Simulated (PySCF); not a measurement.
## TDDFT excited states: C2H6AlF3Te

Al(TeMe2)F3, C2H6AlF3Te.
SMILES: `C[Te](C)->[Al]([F])([F])[F]`

Level of theory: PySCF, TDDFT B3LYP/def2-SVPD, vertical, gas phase, core orbitals frozen in the response, def2 core potentials past Kr. Isolated species at its PBE0-D3(BJ)/def2-SVP geometry, gas phase. Spin–orbit coupling is left out.

Question: What does the calculation give for the low-lying excited states?

Answer: 

```json
{"state": "S1", "E (eV)": "4.97", "ν̃ (cm⁻¹)": "40050", "f": "0.0019", "|μ| (D)": "0.32", "main configurations (H = HOMO, L = LUMO)": "H→L (99%)"}
{"state": "S2", "E (eV)": "5.96", "ν̃ (cm⁻¹)": "48030", "f": "0.020", "|μ| (D)": "0.93", "main configurations (H = HOMO, L = LUMO)": "H→L+1 (93%)"}
{"state": "S3", "E (eV)": "6.41", "ν̃ (cm⁻¹)": "51730", "f": "0.151", "|μ| (D)": "2.49", "main configurations (H = HOMO, L = LUMO)": "H→L+2 (94%)"}
{"state": "S4", "E (eV)": "6.84", "ν̃ (cm⁻¹)": "55190", "f": "0.091", "|μ| (D)": "1.88", "main configurations (H = HOMO, L = LUMO)": "H-1→L (87%)"}
{"state": "S5", "E (eV)": "7.27", "ν̃ (cm⁻¹)": "58650", "f": "0.011", "|μ| (D)": "0.64", "main configurations (H = HOMO, L = LUMO)": "H-1→L+1 (65%), H-2→L (31%)"}
{"state": "S6", "E (eV)": "7.33", "ν̃ (cm⁻¹)": "59120", "f": "0.047", "|μ| (D)": "1.30", "main configurations (H = HOMO, L = LUMO)": "H→L+3 (96%)"}
{"state": "S7", "E (eV)": "7.63", "ν̃ (cm⁻¹)": "61550", "f": "0.0030", "|μ| (D)": "0.32", "main configurations (H = HOMO, L = LUMO)": "H→L+5 (99%)"}
{"state": "S8", "E (eV)": "7.64", "ν̃ (cm⁻¹)": "61630", "f": "0.109", "|μ| (D)": "1.94", "main configurations (H = HOMO, L = LUMO)": "H→L+4 (92%)"}
{"state": "S9", "E (eV)": "7.75", "ν̃ (cm⁻¹)": "62470", "f": "0.0007", "|μ| (D)": "0.16", "main configurations (H = HOMO, L = LUMO)": "H-3→L (97%)"}
{"state": "S10", "E (eV)": "7.83", "ν̃ (cm⁻¹)": "63140", "f": "0.030", "|μ| (D)": "1.00", "main configurations (H = HOMO, L = LUMO)": "H-1→L+2 (38%), H-2→L (31%), H-1→L+1 (17%)"}
{"state": "S11", "E (eV)": "8.00", "ν̃ (cm⁻¹)": "64550", "f": "0.141", "|μ| (D)": "2.15", "main configurations (H = HOMO, L = LUMO)": "H→L+6 (44%), H-1→L+2 (37%), H-2→L (8%)"}
{"state": "S12", "E (eV)": "8.03", "ν̃ (cm⁻¹)": "64740", "f": "0.076", "|μ| (D)": "1.58", "main configurations (H = HOMO, L = LUMO)": "H→L+6 (46%), H-1→L+2 (19%), H-2→L (16%)"}
{"state": "S13", "E (eV)": "8.10", "ν̃ (cm⁻¹)": "65300", "f": "0.0052", "|μ| (D)": "0.41", "main configurations (H = HOMO, L = LUMO)": "H-4→L (95%)"}
{"state": "S14", "E (eV)": "8.17", "ν̃ (cm⁻¹)": "65890", "f": "0.059", "|μ| (D)": "1.38", "main configurations (H = HOMO, L = LUMO)": "H-2→L+1 (64%), H→L+7 (17%)"}
{"state": "S15", "E (eV)": "8.20", "ν̃ (cm⁻¹)": "66110", "f": "0.044", "|μ| (D)": "1.20", "main configurations (H = HOMO, L = LUMO)": "H-5→L (87%)"}
```

Triplets (Tamm–Dancoff): T1 4.51 eV, H→L (98%); T2 5.10 eV, H→L+1 (95%); T3 5.70 eV, H-1→L (93%); T4 6.11 eV, H→L+2 (83%).

The lowest singlet lies at 4.97 eV (250 nm, ultraviolet) and is very weak; its leading configuration is HOMO→LUMO (99%). The strongest level in the table is S3 at 6.41 eV (193 nm, f = 0.151). S7/S8 lie within about 0.01 eV of each other. Löwdin shares by element: HOMO tellurium 62%, carbon 13%, aluminium 9% (atoms not listed hold the other 16%); LUMO tellurium 57%, carbon 28% (atoms not listed hold the other 15%). Weighted by f, the mean energy of these states is 7.42 eV. The listed states span 3.23 eV, and the widest gap between neighbours is 0.99 eV (S1 to S2). All these states lie below the vertical ionisation energy of 9.99 eV (ΔSCF). Singlets were solved by full linear response, triplets in the Tamm–Dancoff approximation.

Cost: the TDDFT B3LYP/def2-SVPD run behind this (13 atoms in its input) took 3.2 min on one thread of Intel Xeon at 2.7 GHz, with a peak memory of 1.1 GiB. The host was shared with other jobs.
